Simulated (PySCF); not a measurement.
Field gradients from PBE0/pcSseg-1 densities (PySCF, non-relativistic) at GFN2-xTB geometries, isolated species, one conformer each; χzz is the principal value of largest magnitude, with Q(14N) = 0.02044 b. GFN2-xTB bond lengths can be off by several hundredths of an ångström, more for odd bonds, and the gradients follow them. These gradients aren't converged with respect to the basis.

(1) These 14N couplings (χzz in MHz, η) are listed in rising order: (-6.907, 0.36); (-6.097, 0.13); (-5.530, 0.15); (-5.002, 0.10); (-4.509, 0.07); (-0.216, 0.10). Assign them to: the pyridine-type nitrogen of `COc1nc(SC)ccp1`; the nitrile nitrogen of `N#CC(F)(F)[C@@H]1C[SiH2]O[SiH2]1`; N3 (hydrazine nitrogen) in `[CH3:1][NH:2][NH:3][CH:4]1[CH2:5][CH2:6]1`; N5 (pyridine-type nitrogen) in `[CH:1]#[C:2][c:3]1[n:4][n:5][cH:6][n:7][c:8]1[CH3:9]`; the ammonium nitrogen of `[NH3+]C1CCC1`; N10 (primary amine nitrogen) in `[N:1]#[C:2][C@@H:3]1[CH2:4][C@@H:5]([C:6]#[N:7])[CH:8]1[CH2:9][NH2:10]`.

## Answers

(1) -6.907 MHz, η 0.36: N3 (hydrazine nitrogen) in `[CH3:1][NH:2][NH:3][CH:4]1[CH2:5][CH2:6]1`; -6.097 MHz, η 0.13: N5 (pyridine-type nitrogen) in `[CH:1]#[C:2][c:3]1[n:4][n:5][cH:6][n:7][c:8]1[CH3:9]`; -5.530 MHz, η 0.15: N10 (primary amine nitrogen) in `[N:1]#[C:2][C@@H:3]1[CH2:4][C@@H:5]([C:6]#[N:7])[CH:8]1[CH2:9][NH2:10]`; -5.002 MHz, η 0.10: the nitrile nitrogen of `N#CC(F)(F)[C@@H]1C[SiH2]O[SiH2]1`; -4.509 MHz, η 0.07: the pyridine-type nitrogen of `COc1nc(SC)ccp1`; -0.216 MHz, η 0.10: the ammonium nitrogen of `[NH3+]C1CCC1`.

All sites together:

| nucleus | site | Vzz (au) | η | χzz (MHz) |
| --- | --- | --- | --- | --- |
| 14N | the pyridine-type nitrogen of COc1nc(SC)ccp1 | -0.939 | 0.07 | -4.509 |
| 14N | the nitrile nitrogen of N#CC(F)(F)[C@@H]1C[SiH2]O[SiH2]1 | -1.042 | 0.10 | -5.002 |
| 14N | N3 (hydrazine nitrogen) in [CH3:1][NH:2][NH:3][CH:4]1[CH2:5][CH2:6]1 | -1.438 | 0.36 | -6.907 |
| 14N | N5 (pyridine-type nitrogen) in [CH:1]#[C:2][c:3]1[n:4][n:5][cH:6][n:7][c:8]1[CH3:9] | -1.270 | 0.13 | -6.097 |
| 14N | the ammonium nitrogen of [NH3+]C1CCC1 | -0.045 | 0.10 | -0.216 |
| 14N | N10 (primary amine nitrogen) in [N:1]#[C:2][C@@H:3]1[CH2:4][C@@H:5]([C:6]#[N:7])[CH:8]1[CH2:9][NH2:10] | -1.152 | 0.15 | -5.530 |

Run times: 6 timed runs behind this (PBE0/pcSseg-1 NMR shielding; inputs of 14 to 19 atoms) took 30 to 48 s of wall time each (median 41 s), on one thread (processor not recorded).
